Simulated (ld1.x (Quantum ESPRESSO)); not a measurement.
**PBEsol ultrasoft dataset for neptunium (Np), fully relativistic all-electron reference.**

ld1.x (Quantum ESPRESSO) 7.5 input, shortened:

```
&input
   title='Np', zed=93., rel=2, dft='PBESOL', iswitch=3,
   config='[Rn] 5f4 6d1 7s1 7p0', rel_dist='average'
 /
 &inputp
   pseudotype=3, tm=.true., lloc=-2, rcloc=2.90,
   nlcc=.true.
 /
8
6S  1  0   2.00   0.00  1.80  1.95  0.0
7S  2  0   1.00   0.00  1.80  1.95  0.0
6P  2  1   6.00   0.00  2.75  3.00  0.0
7P  3  1   0.00   0.00  2.75  3.00  0.0
6D  3  2   1.00   0.00  3.00  4.20  0.0
6D  3  2   0.00   2.75  3.00  4.20  0.0
5F  4  3   4.00   0.00  0.85  1.10  0.0
5F  4  3   0.00  -0.05  0.85  1.10  0.0
 &test
   configts(1)='5f4 6s2 6p6 6d1 7s1 7p0'
 /
```

Open shells are filled in proportion to 2j + 1 (rel_dist='average').

**Question.** Does this generation succeed?

**Answer.** No. ld1.x (Quantum ESPRESSO) 7.5 stopped with "chargeps: negative rho": the pseudo-density turned negative during the self-consistent test, most likely because a state had been found with a wrong node count and its wave set to zero before. Before that it printed "Warning: n=2, l=1 expected 0 nodes, found 1".

Cost: the run behind this lasted 1.3 s of wall time on one thread (processor not recorded).
